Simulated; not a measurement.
Results of a calculation; reference values are marked as such.
Sr30+, configuration [He] 2s2 2p4.

Code: a radial shooting solver on a logarithmic mesh with Libxc functionals. Model: Dirac Kohn-Sham, PBE, spin-unpolarised, spherical densities, finite nucleus; open shells fill j = l - 1/2 first; Fermi nuclear charge, rms radius 4.224 fm.

Energy parts (hartree):
total: -2362.12828
kinetic: 2451.93376
electron-nucleus: -5019.24202
Hartree: 256.74907
exchange-correlation: -51.56910

Orbitals (lengths in bohr, moments of r in powers of bohr; r(max) is where P^2 peaks):
orbital  occ.  eigenvalue (hartree)   r(max)  <1/r>       <r^4>
1s1/2       2             -654.2067  0.02551  39.05  0.00001089
2s1/2       2             -139.8702   0.1421  9.151    0.001749
2p1/2       2             -134.4070   0.1104  9.092    0.001128
2p3/2       2             -131.6353   0.1137  8.747    0.001227
3s1/2       0             -57.59408   0.3763  3.809     0.04515
3p1/2       0             -55.79734   0.3546  3.765     0.03926
3p3/2       0             -55.06495   0.3602  3.674     0.04140

The highest occupied level is 2p3/2 at -3582.0 eV. The density falls to 0.001 e/bohr^3 at r = 0.58 bohr.

Cost: the run behind this took 0.06 s of wall time on one thread of Arm Neoverse N1. The host was shared with other jobs.
